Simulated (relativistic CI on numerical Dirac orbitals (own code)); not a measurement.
**Inner-shell lines of Bi⁷¹⁺**

These numbers are calculated, not measured: Dirac-Coulomb-Breit CI, KLI orbitals optimised for each configuration, QED by a radiative potential, unscaled Slater integrals (own radial code, finite nucleus).

Configurations in the expansion (outside the closed core 2s2 2p6): 1s2.3s2, 1s.3s2.3p, 1s.3s2.4p, 1s.3s.3p.4p, 1s2.3s.3p, 1s.3s.3p2. Levels of other configurations are missing.

The table holds the strongest lines. The upper levels have an inner-shell vacancy. Auger decay, open to those above the ionisation limit, is not computed, and radiative decays to configurations outside the model are missing too. Absolute energies can be off by a few tenths of a per cent, so close lines can change order. LS names give the leading component, which can be well under half, for lower levels too. Brackets number the levels in order of energy.

```
 E (eV)                  Upper                Lower   A (s⁻¹)  gA (s⁻¹)
87989.8     1s.3s.3p2 5P_1 [8]  1s2.3s.3p 3P°_1 [3]  3.69e+15  1.11e+16
87995.4    1s.3s.3p2 5P_2 [12]  1s2.3s.3p 3P°_2 [4]  2.11e+15  1.06e+16
88010.5    1s.3s2.3p 3P°_1 [6]     1s2.3s2 1S_0 [1]  3.98e+15  1.19e+16
88011.9    1s.3s.3p2 3D_3 [13]  1s2.3s.3p 3P°_2 [4]  3.79e+15  2.66e+16
88017.8    1s.3s.3p2 1P_1 [17]  1s2.3s.3p 1P°_1 [5]  3.80e+15  1.14e+16
88022.0    1s.3s.3p2 3P_1 [14]  1s2.3s.3p 3P°_2 [4]  3.48e+15  1.04e+16
88036.4    1s.3s.3p2 1D_2 [18]  1s2.3s.3p 1P°_1 [5]  2.37e+15  1.18e+16
88662.9    1s.3s.3p2 3P_1 [14]  1s2.3s.3p 3P°_0 [2]  6.05e+15  1.82e+16
88666.9    1s.3s.3p2 5P_3 [20]  1s2.3s.3p 3P°_2 [4]  2.27e+15  1.59e+16
88667.0    1s.3s.3p2 3D_2 [15]  1s2.3s.3p 3P°_1 [3]  6.71e+15  3.36e+16
88684.8    1s.3s.3p2 1P_1 [17]  1s2.3s.3p 3P°_1 [3]  4.60e+15  1.38e+16
88690.7   1s.3s2.3p 1P°_1 [11]     1s2.3s2 1S_0 [1]  8.23e+15  2.47e+16
88695.9    1s.3s.3p2 1P_1 [23]  1s2.3s.3p 1P°_1 [5]  1.06e+16  3.17e+16
88702.7    1s.3s.3p2 3P_2 [21]  1s2.3s.3p 3P°_2 [4]  1.10e+16  5.49e+16
88705.2    1s.3s.3p2 3P_2 [24]  1s2.3s.3p 1P°_1 [5]  2.28e+15  1.14e+16
88722.4    1s.3s.3p2 3S_1 [22]  1s2.3s.3p 3P°_2 [4]  5.18e+15  1.55e+16
92237.9  1s.3s.3p.4p 3D_3 [44]  1s2.3s.3p 3P°_2 [4]  1.48e+15  1.04e+16
92510.5  1s.3s.3p.4p 5P_3 [54]  1s2.3s.3p 3P°_2 [4]  1.59e+15  1.11e+16
92516.7  1s.3s.3p.4p 3P_1 [55]  1s2.3s.3p 3P°_2 [4]  3.14e+15  9.43e+15
92525.7   1s.3s2.4p 1P°_1 [35]     1s2.3s2 1S_0 [1]  3.30e+15  9.90e+15
```

The calculation behind this took 0.21 s (wall time) on one thread (processor not recorded).
